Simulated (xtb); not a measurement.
xtb input (GFN-FF):

```bash
xtb mol.xyz --gfnff --opt tight --chrg 0 --uhf 0
```
mol.xyz:
```
14

C     -1.53979150     0.26545639     0.27089219
C     -0.62338202    -0.98154047     0.20237947
C      0.59707019    -0.03733106     0.27862315
C     -0.32373306     1.12397970    -0.15764146
N      1.71320044    -0.34677875    -0.60216196
H     -1.85565850     0.48487070     1.29119961
H     -2.41652261     0.27983329    -0.37473893
H     -0.66443027    -1.45559828    -0.77908749
H     -0.72968169    -1.74198353     0.97616781
H      0.89113256     0.10039388     1.32883462
H     -0.18380706     2.09367149     0.32031273
H     -0.28014244     1.24464730    -1.24079997
H      2.17970751    -1.19598411    -0.30018422
H      2.40601783     0.39421310    -0.57209056
```

Output:

```
-----------------------------------------------------------
     |                   =====================                   |
     |                           x T B                           |
     |                   =====================                   |
     |                         S. Grimme                         |
     |          Mulliken Center for Theoretical Chemistry        |
     |                    University of Bonn                     |
      -----------------------------------------------------------

   xtb is free software: you can redistribute it and/or modify it under
   the terms of the GNU Lesser General Public License as published by
   the Free Software Foundation, either version 3 of the License, or
   (at your option) any later version.

   xtb is distributed in the hope that it will be useful,
   but WITHOUT ANY WARRANTY; without even the implied warranty of
   MERCHANTABILITY or FITNESS FOR A PARTICULAR PURPOSE.  See the
   GNU Lesser General Public License for more details.

   Cite this work as:
   * C. Bannwarth, E. Caldeweyher, S. Ehlert, A. Hansen, P. Pracht,
     J. Seibert, S. Spicher, S. Grimme, WIREs Comput. Mol. Sci., 2020, 11,
     e01493. DOI: 10.1002/wcms.1493

   for GFN2-xTB:
   * C. Bannwarth, S. Ehlert and S. Grimme., J. Chem. Theory Comput., 2019,
     15, 1652-1671. DOI: 10.1021/acs.jctc.8b01176
   for GFN1-xTB:
   * S. Grimme, C. Bannwarth, P. Shushkov, J. Chem. Theory Comput., 2017,
     13, 1989-2009. DOI: 10.1021/acs.jctc.7b00118
   for GFN0-xTB:
   * P. Pracht, E. Caldeweyher, S. Ehlert, S. Grimme, ChemRxiv, 2019, preprint.
     DOI: 10.26434/chemrxiv.8326202.v1
   for GFN-FF:
   * S. Spicher and S. Grimme, Angew. Chem. Int. Ed., 2020, 59, 15665-15673.
     DOI: 10.1002/anie.202004239

   for ALPB and GBSA implicit solvation:
   * S. Ehlert, M. Stahn, S. Spicher, S. Grimme, J. Chem. Theory Comput.,
     2021, 17, 4250-4261. DOI: 10.1021/acs.jctc.1c00471

   for ddCOSMO and CPCM-X implicit solvation:
   * M. Stahn, S. Ehlert, S. Grimme, J. Phys. Chem. A,
     2023, XX, XXXX-XXXX. DOI: 10.1021/acs.jpca.3c04382

   for DFT-D4:
   * E. Caldeweyher, C. Bannwarth and S. Grimme, J. Chem. Phys., 2017,
     147, 034112. DOI: 10.1063/1.4993215
   * E. Caldeweyher, S. Ehlert, A. Hansen, H. Neugebauer, S. Spicher,
     C. Bannwarth and S. Grimme, J. Chem. Phys., 2019, 150, 154122.
     DOI: 10.1063/1.5090222
   * E. Caldeweyher, J.-M. Mewes, S. Ehlert and S. Grimme, Phys. Chem. Chem. Phys.
     2020, 22, 8499-8512. DOI: 10.1039/D0CP00502A

   for sTDA-xTB:
   * S. Grimme and C. Bannwarth, J. Chem. Phys., 2016, 145, 054103.
     DOI: 10.1063/1.4959605

   in the mass-spec context:
   * V. Asgeirsson, C. Bauer and S. Grimme, Chem. Sci., 2017, 8, 4879.
[...]
N5-H14=1.0119        H6-C1=1.0990         H7-C1=1.1000         H8-C2=1.0971         H9-C2=1.0994         H10-C3=1.1048
H11-C4=1.0994        H12-C4=1.0971        H13-N5=1.0124        H14-N5=1.0119
 C  H  Rav=1.0995 sigma=0.0024  Rmin=1.0971  Rmax=1.1048     7
 C  C  Rav=1.5476 sigma=0.0013  Rmin=1.5463  Rmax=1.5488     4
 N  H  Rav=1.0122 sigma=0.0002  Rmin=1.0119  Rmax=1.0124     2
 N  C  Rav=1.4618 sigma=0.0000  Rmin=1.4618  Rmax=1.4618     1

 selected bond angles (degree)
 --------------------
C4-C1-C2= 89.11                H6-C1-C2=113.45                H6-C1-C4=113.45                H7-C1-C2=114.54
H7-C1-C4=114.54                H7-C1-H6=110.40                C3-C2-C1= 88.81                H8-C2-C1=114.00
H8-C2-C3=111.96                H9-C2-C1=115.04                H9-C2-C3=114.62                H9-C2-H8=110.85
C4-C3-C2= 88.93                N5-C3-C2=114.18                N5-C3-C4=114.19                H10-C3-C2=112.46
H10-C3-C4=112.45               H10-C3-N5=112.61               C3-C4-C1= 88.81                H11-C4-C1=115.03
H11-C4-C3=114.63               H12-C4-C1=113.99               H12-C4-C3=111.97               H12-C4-H11=110.85
H13-N5-C3=110.35               H14-N5-C3=110.23               H14-N5-H13=107.72

 selected dihedral angles (degree)
 ---------------------------------
C3-C2-C1-C4= 15.68            C3-C2-C1-H6=260.39            C3-C2-C1-H7=132.39            H8-C2-C1-C4=262.09
H8-C2-C1-H6=146.80            H8-C2-C1-H7= 18.80            H9-C2-C1-C4=132.44            H9-C2-C1-H6= 17.15
H9-C2-C1-H7=249.15            C4-C3-C2-C1=344.34            C4-C3-C2-H8= 99.83            C4-C3-C2-H9=227.21
N5-C3-C2-C1=228.19            N5-C3-C2-H8=343.67            N5-C3-C2-H9=111.05            H10-C3-C2-C1= 98.27
H10-C3-C2-H8=213.76           H10-C3-C2-H9=341.14           C3-C4-C1-C2=344.32            C3-C4-C1-H6= 99.61
C3-C4-C1-H7=227.61            H11-C4-C1-C2=227.55           H11-C4-C1-H6=342.84           H11-C4-C1-H7=110.84
H12-C4-C1-C2= 97.92           H12-C4-C1-H6=213.21           H12-C4-C1-H7=341.21           C1-C4-C3-C2= 15.66
C1-C4-C3-N5=131.81            C1-C4-C3-H10=261.72           H11-C4-C3-C2=132.79           H11-C4-C3-N5=248.94
H11-C4-C3-H10= 18.85          H12-C4-C3-C2=260.18           H12-C4-C3-N5= 16.33           H12-C4-C3-H10=146.24
H13-N5-C3-C2=289.58           H13-N5-C3-C4=189.25           H13-N5-C3-H10= 59.42          H14-N5-C3-C2=170.72
H14-N5-C3-C4= 70.39           H14-N5-C3-H10=300.56
           -------------------------------------------------
          |                Final Singlepoint                |
           -------------------------------------------------
         :::::::::::::::::::::::::::::::::::::::::::::::::::::
         ::                     SUMMARY                     ::
         :::::::::::::::::::::::::::::::::::::::::::::::::::::
         :: total energy              -2.122254697722 Eh    ::
         :: gradient norm              0.000087857536 Eh/a0 ::
         ::.................................................::
         :: bond energy               -2.254146850775 Eh    ::
         :: angle energy               0.011935840196 Eh    ::
         :: torsion energy             0.012281354861 Eh    ::
         :: repulsion energy           0.135956792118 Eh    ::
         :: electrostat energy        -0.021843225338 Eh    ::
         :: dispersion energy         -0.006313675724 Eh    ::
         :: HB energy                  0.000000000000 Eh    ::
Note: The following floating-point exceptions are signalling: IEEE_UNDERFLOW_FLAG IEEE_DENORMAL
normal termination of xtb
         :: XB energy                  0.000000000000 Eh    ::
         :: bonded atm energy         -0.000124933060 Eh    ::
         :: external energy            0.000000000000 Eh    ::
         :: add. restraining           0.000000000000 Eh    ::
         :: total charge              -0.000000000000 e     ::
         :::::::::::::::::::::::::::::::::::::::::::::::::::::

           -------------------------------------------------
          |                Property Printout                |
           -------------------------------------------------

molecular dipole:
                 x           y           z       tot (Debye)
 q only:       -0.039       0.045       0.229       0.603
           -------------------------------------------------
          |                Geometry Summary                 |
           -------------------------------------------------

      molecular mass/u    :       71.1211136
   center of mass at/Å    :        0.0031229      -0.0021947      -0.0100232
  moments of inertia/u·Å² :        0.5197649E+02   0.1164806E+03   0.1471802E+03
rotational constants/cm⁻¹ :        0.3243318E+00   0.1447248E+00   0.1145374E+00

 * 14 selected distances

     #   Z          #   Z                                           value/Å
     1   6 C        2   6 C                                       1.5463235
     2   6 C        3   6 C                                       1.5488391 (max)
     1   6 C        4   6 C                                       1.5463364
     3   6 C        4   6 C                                       1.5488354
     3   6 C        5   7 N                                       1.4617733
     1   6 C        6   1 H                                       1.0990424
     1   6 C        7   1 H                                       1.0999606
     2   6 C        8   1 H                                       1.0970770
     2   6 C        9   1 H                                       1.0993579
     3   6 C       10   1 H                                       1.1048378
     4   6 C       11   1 H                                       1.0993561
     4   6 C       12   1 H                                       1.0970808
     5   7 N       13   1 H                                       1.0124118
     5   7 N       14   1 H                                       1.0119322 (min)

 * 4 distinct bonds (by element types)

   Z      Z             #   av. dist./Å        max./Å        min./Å
   1 H    6 C           7     1.0995304     1.1048378     1.0970770
   6 C    6 C           4     1.5475836     1.5488391     1.5463235
   1 H    7 N           2     1.0121720     1.0124118     1.0119322
   6 C    7 N           1     1.4617733     1.4617733     1.4617733

optimized geometry written to: xtbopt.xyz

           -------------------------------------------------
          | TOTAL ENERGY               -2.122254697722 Eh   |
          | GRADIENT NORM               0.000087857536 Eh/α |
           -------------------------------------------------
########################################################################
[WARNING] Runtime exception occurred
-1- gfnff_setup: Could not read topology file.
########################################################################

------------------------------------------------------------------------
------------------------------------------------------------------------
 total:
 SCF:
 ANC optimizer:
```
